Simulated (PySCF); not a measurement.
H3BF3N, triplet, at the geometry of the source list (a higher spin typed on purpose: for a closed-shell molecule this is an excited state) (in this run its highest filled SCF level lies above zero, so its values depend strongly on the basis, on diffuse functions most of all), with bond 2-1 at 1.25 times its length; HF/STO-3G (PySCF).

PySCF was given this input:
```python
from pyscf import gto, scf

mol = gto.Mole()
mol.atom = '''
    B    -0.104500    0.529800    0.669800
    F     1.467375    0.975550    1.090175
    F    -0.732100   -0.228200    1.593500
    F    -0.854300    1.538300    0.177300
    N     0.105400   -0.534300   -0.675500
    H    -0.511300   -0.228500   -1.423200
    H    -0.133000   -1.476200   -0.377300
    H     1.076800   -0.487300   -0.970700
'''
mol.basis = 'sto-3g'
mol.charge = 0
mol.spin = 2
mol.verbose = 5
mol.build()

mf = scf.UHF(mol)
mf.kernel()
mo_i, mo_e, stable_i, stable_e = mf.stability(internal=True, external=True, return_status=True, nroots=6, tol=1e-6)
print('internally stable:', stable_i, ' externally stable:', stable_e)
if not stable_i:
    umf = mf.copy()
    umf.scf_summary = {}
    umf.kernel(umf.make_rdm1(mo_i, mf.mo_occ))
```

The log (banner, timings and long lists left out):

```
PySCF version 2.14.0

[INPUT] verbose = 5
[INPUT] max_memory = 4000
[INPUT] num. atoms = 8
[INPUT] num. electrons = 42
[INPUT] charge = 0
[INPUT] spin (= nelec alpha-beta = 2S) = 2
[INPUT] symmetry False subgroup None
[INPUT] Mole.unit = angstrom
[INPUT] Symbol           X                Y                Z      unit          X                Y                Z       unit  Magmom
[...]
[INPUT] ---------------- BASIS SET ----------------
[INPUT] l, kappa, [nprim/nctr], expnt,             c_1 c_2 ...
[INPUT] F
[...]
                                30.360812         0.53532814
                                8.2168207         0.44463454
[...]
                                1.5022812         0.39951283
                                0.4885885         0.70011547
[...]
                                1.5022812         0.60768372
                                0.4885885         0.39195739
[INPUT] H
[...]
                                0.62391373        0.53532814
                                0.1688554         0.44463454
[INPUT] N
[...]
                                18.052312         0.53532814
                                4.8856602         0.44463454
[...]
                                0.8784966         0.39951283
                                0.2857144         0.70011547
[...]
                                0.8784966         0.60768372
                                0.2857144         0.39195739
[INPUT] B
[...]
                                8.8873622         0.53532814
                                2.405267          0.44463454
[...]
                                0.5198205         0.39951283
                                0.1690618         0.70011547
[...]
                                0.5198205         0.60768372
                                0.1690618         0.39195739

nuclear repulsion = 182.503512007099
number of shells = 18
number of NR pGTOs = 84
number of NR cGTOs = 28
basis = sto-3g
ecp = {}

******** <class 'pyscf.scf.uhf.UHF'> ********
method = UHF
initial guess = minao
damping factor = 0
level_shift factor = 0
DIIS = <class 'pyscf.scf.diis.CDIIS'>
diis_start_cycle = 1
diis_space = 8
diis_damp = 0
SCF conv_tol = 1e-09
SCF conv_tol_grad = None
SCF max_cycles = 50
direct_scf = True
direct_scf_tol = 1e-13
number electrons alpha = 22  beta = 20
Set gradient conv threshold to 3.16228e-05
E1 = -878.6585576525252  E2 = 322.02591647093965  Ecoul = 363.39845419994026  Exc = -41.37253772900061
init E= -374.129129174486
[...]
converged SCF energy = -373.806287129534  <S^2> = 2.0015396  2S+1 = 3.0010262
<class 'pyscf.scf.uhf.UHF'> wavefunction has an internal instability
<class 'pyscf.scf.uhf.UHF'> wavefunction has an real -> complex instability
<class 'pyscf.scf.uhf.UHF'> wavefunction has an UHF/UKS -> GHF/GKS instability
internally stable: False  externally stable: False
[...]
   0.31638741   0.54411915   0.60646088   0.63720855   0.66453132
   0.680635     0.89918162   0.9274716 ]
multiplicity <S^2> = 2.0015128  2S+1 = 3.0010084
E1 = -889.8556391999632  E2 = 333.54386302976815  Ecoul = 376.16688097118384  Exc = -42.623017941415696
cycle= 28 E= -373.808264163096  delta_E= -3.52e-09  |g|= 1.4e-06  |ddm|= 0.00136
  alpha mo_energy =
[-26.06389532 -25.75736604 -25.75688284 -15.44370953  -7.28733286
  -1.58786445  -1.38606048  -1.34926862  -1.18988479  -0.69420804
  -0.68773955  -0.67504324  -0.66841201  -0.5926969   -0.56577082
  -0.48349054  -0.44089365  -0.41163739  -0.34882317  -0.34846171
  -0.32612801   0.03875469   0.54405204   0.62487892   0.63186215
   0.63720289   0.85251834   0.88150936]
  beta  mo_energy =
[-26.02401286 -25.75588848 -25.75538971 -15.44203538  -7.25063971
  -1.38263934  -1.35540188  -1.34228762  -1.18599796  -0.67672159
  -0.67430615  -0.59066278  -0.53016951  -0.50749692  -0.47029251
  -0.42521946  -0.36250634  -0.34287209  -0.34085352  -0.32570568
   0.31638991   0.54411924   0.60646087   0.63720868   0.66453146
   0.68063484   0.89918143   0.92747166]
multiplicity <S^2> = 2.0015128  2S+1 = 3.0010083
E1 = -889.8556383187827  E2 = 333.5438621485124  Ecoul = 376.16688007242107  Exc = -42.62301792390866
cycle= 29 E= -373.808264163171  delta_E= -7.51e-11  |g|= 8.46e-07  |ddm|= 7.27e-05
  alpha mo_energy =
[-26.06389532 -25.75736602 -25.75688272 -15.44370941  -7.28733296
  -1.58786445  -1.38606047  -1.34926861  -1.18988481  -0.69420804
  -0.68773957  -0.67504322  -0.668412    -0.59269689  -0.56577081
  -0.48349054  -0.44089364  -0.41163737  -0.34882318  -0.34846167
  -0.32612799   0.03875467   0.54405208   0.6248789    0.63186218
   0.63720292   0.85251831   0.88150935]
  beta  mo_energy =
[-26.02401286 -25.75588846 -25.75538959 -15.44203521  -7.25063981
  -1.38263934  -1.35540189  -1.34228761  -1.18599785  -0.67672154
  -0.67430609  -0.59066274  -0.53016956  -0.50749701  -0.4702925
  -0.42521946  -0.3625063   -0.34287208  -0.34085349  -0.32570564
   0.31639005   0.54411927   0.60646087   0.63720874   0.66453149
   0.68063483   0.8991814    0.92747165]
multiplicity <S^2> = 2.0015128  2S+1 = 3.0010083
E1 = -889.8556381504898  E2 = 333.5438619802172  Ecoul = 376.1668798799405  Exc = -42.62301789972332
Extra cycle  E= -373.808264163173  delta_E= -2.39e-12  |g|= 7.38e-07  |ddm|= 1.58e-06
converged SCF energy = -373.808264163173  <S^2> = 2.0015128  2S+1 = 3.0010083
```
